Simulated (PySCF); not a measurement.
TiOCl2, SMILES [O]=[Ti]([Cl])[Cl], multiplicity 1. Heavy atoms are numbered as in [Ti:1](=[O:2])([Cl:3])[Cl:4].

Geometry: TPSSh-D3(BJ)/def2-SVP. The spin state was assumed, not searched.

Level of theory: r2SCAN/def2-TZVPD (PySCF).

Mulliken values depend strongly on the basis, most of all with diffuse functions as here. ESP charges are fitted to the potential on shells at 1.4 to 2.0 van der Waals radii. Atomic charges (e), one atom of each kind:

```
atom  ESP fit  Mulliken    IAO  meta-Löwdin
----  -------  --------  -----  -----------
Ti1      1.05      1.50   1.30            ?
O2      -0.45     -0.62  -0.44            ?
Cl3     -0.30     -0.44  -0.43            ?
```

**Question.** Complete the blanks. (The exact figures need the calculation; the answer reports its results.)

**Answer.** 
- Ti1, meta-Löwdin: 1.28
- O2, meta-Löwdin: -0.43
- Cl3, meta-Löwdin: -0.43
